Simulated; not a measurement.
Reaction (ligand exchange at a Ga–C bond): `SC1N=[C]1[GaH2]` + `B[AsH]N` → `B[As](N)[GaH2]` + `SC1C=N1`

Gas-phase electronic energies from the program, PBE0-D4/def2-TZVP geometries. CCSD(T)/CBS adds triple-zeta CCSD(T) − MP2 to the extrapolated MP2 energy (def2 sets, frozen cores). DFT in def2-TZVPP. HSE06 is defined as in plane-wave codes. For As, Ga outer-core shells are correlated without core-valence functions, which leaves a few kJ/mol of doubt a bond. Scalar relativity is left out up to krypton. Each species was taken in one conformer, which may not be the lowest. Close contacts that the SMILES don't draw, and that count in the energies: Ga···S 2.84 Å in `SC1N=[C]1[GaH2]`.

```json
{"level": "LDA (SPW92)", "ΔE (kJ/mol)": "-97.7", "difference from CCSD(T)/CBS": "0.2"}
{"level": "PBE-D4", "ΔE (kJ/mol)": "-102.1", "difference from CCSD(T)/CBS": "-4.2"}
{"level": "revPBE-D4", "ΔE (kJ/mol)": "-99.2", "difference from CCSD(T)/CBS": "-1.3"}
{"level": "r2SCAN-D4", "ΔE (kJ/mol)": "-98.1", "difference from CCSD(T)/CBS": "-0.2"}
{"level": "B97M-V", "ΔE (kJ/mol)": "-92.4", "difference from CCSD(T)/CBS": "5.5"}
{"level": "PBE0-D4", "ΔE (kJ/mol)": "-102.8", "difference from CCSD(T)/CBS": "-4.9"}
{"level": "r2SCANh-D4", "ΔE (kJ/mol)": "-99.2", "difference from CCSD(T)/CBS": "-1.3"}
{"level": "r2SCAN0-D4", "ΔE (kJ/mol)": "-100.5", "difference from CCSD(T)/CBS": "-2.6"}
{"level": "HSE06-D4", "ΔE (kJ/mol)": "-102.9", "difference from CCSD(T)/CBS": "-5.0"}
{"level": "CAM-B3LYP-D4", "ΔE (kJ/mol)": "-98.1", "difference from CCSD(T)/CBS": "-0.2"}
{"level": "ωB97M-V", "ΔE (kJ/mol)": "-95.3", "difference from CCSD(T)/CBS": "2.6"}
{"level": "B2PLYP", "ΔE (kJ/mol)": "-101.3", "difference from CCSD(T)/CBS": "-3.4"}
{"level": "PBE-QIDH", "ΔE (kJ/mol)": "-100.6", "difference from CCSD(T)/CBS": "-2.7"}
{"level": "PBE", "ΔE (kJ/mol)": "-103.5", "difference from CCSD(T)/CBS": "-5.6"}
{"level": "revPBE", "ΔE (kJ/mol)": "-105.1", "difference from CCSD(T)/CBS": "-7.2"}
{"level": "BLYP", "ΔE (kJ/mol)": "-103.9", "difference from CCSD(T)/CBS": "-6.0"}
{"level": "r2SCAN", "ΔE (kJ/mol)": "-98.3", "difference from CCSD(T)/CBS": "-0.4"}
{"level": "PBE0", "ΔE (kJ/mol)": "-103.8", "difference from CCSD(T)/CBS": "-5.9"}
{"level": "r2SCANh", "ΔE (kJ/mol)": "-99.4", "difference from CCSD(T)/CBS": "-1.5"}
{"level": "r2SCAN0", "ΔE (kJ/mol)": "-100.8", "difference from CCSD(T)/CBS": "-2.9"}
{"level": "HSE06", "ΔE (kJ/mol)": "-103.8", "difference from CCSD(T)/CBS": "-5.9"}
{"level": "BHLYP", "ΔE (kJ/mol)": "-102.1", "difference from CCSD(T)/CBS": "-4.2"}
{"level": "CAM-B3LYP", "ΔE (kJ/mol)": "-99.0", "difference from CCSD(T)/CBS": "-1.1"}
{"level": "LC-ωPBE", "ΔE (kJ/mol)": "-97.7", "difference from CCSD(T)/CBS": "0.2"}
{"level": "RPA@PBE/def2-TZVPP", "ΔE (kJ/mol)": "-90.9", "difference from CCSD(T)/CBS": "7.0"}
{"level": "HF/def2-SVP", "ΔE (kJ/mol)": "-94.0", "difference from CCSD(T)/CBS": "3.9"}
{"level": "MP2/def2-SVP", "ΔE (kJ/mol)": "-96.8", "difference from CCSD(T)/CBS": "1.1"}
{"level": "CCSD/def2-SVP", "ΔE (kJ/mol)": "-93.1", "difference from CCSD(T)/CBS": "4.8"}
{"level": "CCSD(T)/def2-SVP", "ΔE (kJ/mol)": "-92.2", "difference from CCSD(T)/CBS": "5.7"}
{"level": "HF/def2-TZVPP", "ΔE (kJ/mol)": "-98.2", "difference from CCSD(T)/CBS": "-0.3"}
{"level": "MP2/def2-TZVPP", "ΔE (kJ/mol)": "-99.4", "difference from CCSD(T)/CBS": "-1.5"}
{"level": "SCS-MP2/def2-TZVPP", "ΔE (kJ/mol)": "-96.8", "difference from CCSD(T)/CBS": "1.1"}
{"level": "CCSD/def2-TZVPP", "ΔE (kJ/mol)": "-97.1", "difference from CCSD(T)/CBS": "0.8"}
{"level": "CCSD(T)/def2-TZVPP", "ΔE (kJ/mol)": "-95.8", "difference from CCSD(T)/CBS": "2.1"}
{"level": "HF/def2-QZVPP", "ΔE (kJ/mol)": "-97.0", "difference from CCSD(T)/CBS": "0.9"}
{"level": "MP2/def2-QZVPP", "ΔE (kJ/mol)": "-100.3", "difference from CCSD(T)/CBS": "-2.4"}
{"level": "SCS-MP2/def2-QZVPP", "ΔE (kJ/mol)": "-97.1", "difference from CCSD(T)/CBS": "0.8"}
{"level": "HF/CBS(def2)", "ΔE (kJ/mol)": "-96.9", "difference from CCSD(T)/CBS": "1.0"}
{"level": "MP2/CBS(def2)", "ΔE (kJ/mol)": "-101.5", "difference from CCSD(T)/CBS": "-3.6"}
{"level": "CCSD/CBS(def2)", "ΔE (kJ/mol)": "-99.2", "difference from CCSD(T)/CBS": "-1.3"}
{"level": "CCSD(T)/CBS", "ΔE (kJ/mol)": "-97.9", "difference from CCSD(T)/CBS": "0"}
```

Largest T1 diagnostic among the species: 0.016.

At CCSD(T), def2-SVP lies +5.7 kJ/mol from the extrapolated value and def2-TZVPP +2.1 kJ/mol. Leaving LDA and LC-ωPBE aside and taking each functional with its dispersion term where it has one, the values spread over 10.5 kJ/mol, from HSE06-D4 to B97M-V. LDA lies +5.8 kJ/mol from PBE without D4.

CCSD(T)/CBS has its own doubt, a few kJ/mol and more with outer-core shells, so smaller differences from it don't rank the levels.

Wall-clock times of runs on species here (7 to 10 atoms): revPBE-D4/def2-TZVPP single point (4 runs), 1.1 to 2.3 s each; PBE0-D4/def2-TZVPP single point (4 runs), 1.8 to 3.7 s each; CCSD(T)/def2-SVP single point (4 runs), 1.6 to 12 s each; r2SCANh-D4/def2-TZVPP single point (4 runs), 2.9 to 6.5 s each; MP2/def2-QZVPP single point (4 runs), 14 to 27 s each; PBE0-D4/def2-TZVP vibrational analysis (4 runs), 76 s to 2.7 min each. They ran on 2 to 4 threads of various Arm Neoverse and Intel Xeon processors. The hosts were shared with other jobs. The program was a development build.
